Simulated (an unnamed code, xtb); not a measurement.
Relative energy of two isomers of C4H7NSe

We compare a, `C[C@H]([SeH])CC#N`, a singlet, with b, `N#CCCC[SeH]`, a singlet. Both are isolated molecules in the gas phase, relaxed with B3LYP-D3(BJ)/def2-SVP, each in the lowest conformer that the search found.

Quicker runs give these differences E(b) − E(a): GFN2-xTB +1.46 kJ/mol; HF/STO-3G −3.73 kJ/mol (at GFN2-xTB geometries); r2SCAN-D4/def2-SVP +0.45 kJ/mol (at GFN2-xTB geometries).

Q: Estimate E(b) − E(a) at the level CCSD(T)/def2-SVP + ΔMP2/def2-TZVPP.

A: Too close to call at this level: CCSD(T)/def2-SVP + ΔMP2/def2-TZVPP gives E(b) − E(a) = +1.95 kJ/mol.

How the difference moves with the method:

```json
{"level": "GFN2-xTB", "geometry": "GFN2-xTB", "E(b) − E(a) (kJ/mol)": "+1.46", "departure from the last row (kJ/mol)": "−0.49", "job, with rough time for the two": "optimisation"}
{"level": "HF/STO-3G", "geometry": "GFN2-xTB", "E(b) − E(a) (kJ/mol)": "−3.73", "departure from the last row (kJ/mol)": "−5.68", "job, with rough time for the two": "single point, 0.44 s"}
{"level": "r2SCAN-D4/def2-SVP", "geometry": "GFN2-xTB", "E(b) − E(a) (kJ/mol)": "+0.45", "departure from the last row (kJ/mol)": "−1.50", "job, with rough time for the two": "single point, 4 s"}
{"level": "B3LYP-D3(BJ)/def2-SVP", "geometry": "B3LYP-D3(BJ)/def2-SVP", "E(b) − E(a) (kJ/mol)": "+0.26", "departure from the last row (kJ/mol)": "−1.69", "job, with rough time for the two": "optimisation, 42 s"}
{"level": "HF/def2-SVP", "geometry": "B3LYP-D3(BJ)/def2-SVP", "E(b) − E(a) (kJ/mol)": "−2.92", "departure from the last row (kJ/mol)": "−4.87", "job, with rough time for the two": "part of the CCSD(T) run"}
{"level": "MP2/def2-SVP", "geometry": "B3LYP-D3(BJ)/def2-SVP", "E(b) − E(a) (kJ/mol)": "+5.28", "departure from the last row (kJ/mol)": "+3.32", "job, with rough time for the two": "part of the CCSD(T) run"}
{"level": "CCSD(T)/def2-SVP", "geometry": "B3LYP-D3(BJ)/def2-SVP", "E(b) − E(a) (kJ/mol)": "+3.44", "departure from the last row (kJ/mol)": "+1.49", "job, with rough time for the two": "single point"}
{"level": "CCSD(T)/def2-SVP + ΔMP2/def2-TZVPP", "geometry": "B3LYP-D3(BJ)/def2-SVP", "E(b) − E(a) (kJ/mol)": "+1.95", "departure from the last row (kJ/mol)": "", "job, with rough time for the two": "single point, 72 s"}
```

As drawn, both hold the same kinds of bond in the same numbers. Structure a has 1 methyl group, b 0.

The largest departure from CCSD(T)/def2-SVP + ΔMP2/def2-TZVPP is that of HF/STO-3G, 5.68 kJ/mol. The last row adds to CCSD(T) the change of the MP2 difference between the two basis sets, here −1.49 kJ/mol.

With thermal terms from frequencies at re-optimised GFN2-xTB minima (ideal gas, soft modes damped towards free rotors, one conformer each, 298.15 K, 1 atm): on the last row, ΔE + ΔZPE = +2.89, ΔH = +2.35, ΔG = +2.72 kJ/mol.

The correlated steps freeze 14 core orbitals; the filled d shell of Se is correlated, in a basis made for valence electrons. Mirror images aren't counted in ΔG. Run with the unnamed code, xtb 6.7.1; the last row on 4 threads of Arm Neoverse V1 on a shared host.

Wall time of the runs with 13 atoms in the input: unnamed code (10 runs), 0.22 to 28 s each. They ran on 4 threads of Arm Neoverse V1. The times give a sense of scale. The machines were shared with other jobs. The unnamed code was a development build.
